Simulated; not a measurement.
Consider the formal exchange of groups at a B–Se bond: `B[Se]CC` + `CC(C)(C)O` → `BC(C)(C)O` + `CC[Se]C`.

Calculated with an electronic-structure code (gas phase, PBE0-D4/def2-TZVP geometries, no zero-point term in ΔE). CBS: MP2 limit from def2 TZ/QZ plus the TZ coupled-cluster correction, frozen cores. DFT in def2-TZVPP. B3LYP here is the variant with VWN-RPA as its local correlation; programs differ in this. For Se outer-core shells are correlated without core-valence functions, which leaves a few kJ/mol of doubt a bond. Scalar relativity is left out up to krypton. Each species was taken in one conformer, which may not be the lowest. Close contacts that the SMILES don't draw, and that count in the energies: O···B 1.66 Å in `BC(C)(C)O`.

`B[Se]CC`:

```xyz
11

B    -1.163    1.455   -1.193
Se    0.127    0.157   -1.646
C     0.971   -0.182    0.094
C     0.183   -1.151    0.945
H    -1.251    1.851   -0.070
H    -1.862    1.851   -2.074
H     1.965   -0.567   -0.139
H     1.086    0.787    0.577
H     0.704   -1.339    1.889
H     0.047   -2.109    0.439
H    -0.806   -0.752    1.179
```

`CC(C)(C)O`:

Cartesian coordinates in Å:
```
C 0.395 1.335 -0.372
C -0.027 0.006 0.241
C -1.485 -0.286 -0.059
C 0.863 -1.124 -0.259
O 0.052 0.086 1.663
H -0.227 2.143 0.017
H 1.439 1.558 -0.131
H 0.302 1.316 -1.460
H -2.118 0.514 0.332
H -1.787 -1.223 0.412
H -1.650 -0.367 -1.136
H 0.789 -1.237 -1.343
H 0.575 -2.067 0.210
H 1.912 -0.926 -0.017
H 0.965 0.272 1.901
```

`BC(C)(C)O`:

```xyz
14

B    -0.681   -1.271   -0.666
C    -0.085    0.025   -0.047
C     1.268    0.541   -0.437
C    -0.945    1.014    0.678
O     0.040   -1.220    0.832
H    -1.847   -1.509   -0.548
H    -0.006   -1.904   -1.431
H     1.880   -0.239   -0.898
H     1.807    0.974    0.413
H     1.142    1.329   -1.183
H    -1.242    1.799   -0.022
H    -1.853    0.541    1.053
H    -0.416    1.486    1.513
H     0.935   -1.567    0.741
```

`CC[Se]C`:

```xyz
12

C     1.402    1.378   -0.555
C     0.140    0.670   -0.112
Se    0.448   -1.255   -0.010
C    -1.334   -1.752    0.575
H     2.221    1.205    0.147
H     1.725    1.035   -1.540
H     1.233    2.457   -0.614
H    -0.178    1.009    0.875
H    -0.677    0.840   -0.817
H    -2.074   -1.461   -0.170
H    -1.561   -1.291    1.535
H    -1.344   -2.836    0.686
```

```tsv
level	ΔE (kJ/mol)	difference from CCSD(T)/CBS
PBE-D4	93.8	-15.5
r2SCAN-D4	101.4	-7.9
PBE0-D4	100.0	-9.3
B3LYP-D4	102.9	-6.4
ωB97X-V	100.6	-8.7
ωB97M-V	98.3	-11.0
B2PLYP	103.4	-5.9
PBE	92.6	-16.7
r2SCAN	101.1	-8.2
PBE0	99.0	-10.3
B3LYP	101.1	-8.2
HF/def2-TZVPP	123.4	14.1
MP2/def2-TZVPP	104.6	-4.7
SCS-MP2/def2-TZVPP	104.8	-4.5
CCSD/def2-TZVPP	109.2	-0.1
CCSD(T)/def2-TZVPP	107.0	-2.3
HF/def2-QZVPP	123.0	13.7
MP2/def2-QZVPP	105.8	-3.5
SCS-MP2/def2-QZVPP	105.9	-3.4
HF/CBS(def2)	122.9	13.6
MP2/CBS(def2)	107.0	-2.3
CCSD/CBS(def2)	111.5	2.2
CCSD(T)/CBS	109.3	0
```

Largest T1 diagnostic among the species: 0.012.

From PBE to PBE0 (25 % exact exchange), in def2-TZVPP and without D4, ΔE moves by +6.3 kJ/mol. In def2-TZVPP, CCSD(T) changes the Hartree–Fock value by −16.5 kJ/mol (the triples alone add −2.2 kJ/mol) and MP2 changes it by −18.8 kJ/mol.

CCSD(T)/CBS has its own doubt, a few kJ/mol and more with outer-core shells, so smaller differences from it don't rank the levels.

Wall times of runs on species here (11 to 15 atoms): PBE-D4/def2-TZVPP single point (4 runs), 1.2 to 4.4 s each; B3LYP-D4/def2-TZVPP single point (4 runs), 1.9 to 9 s each; wB97X-V/def2-TZVPP single point (4 runs), 2.9 to 13 s each; wB97M-V/def2-TZVPP single point (4 runs), 4.3 to 19 s each; MP2/def2-QZVPP single point (4 runs), 11 to 50 s each; CCSD(T)/def2-TZVPP single point (4 runs), 64 s to 17 min each. They ran on 4 threads of various AMD EPYC and Arm Neoverse processors. The hosts were shared, so the times are rough. The program was a development build.
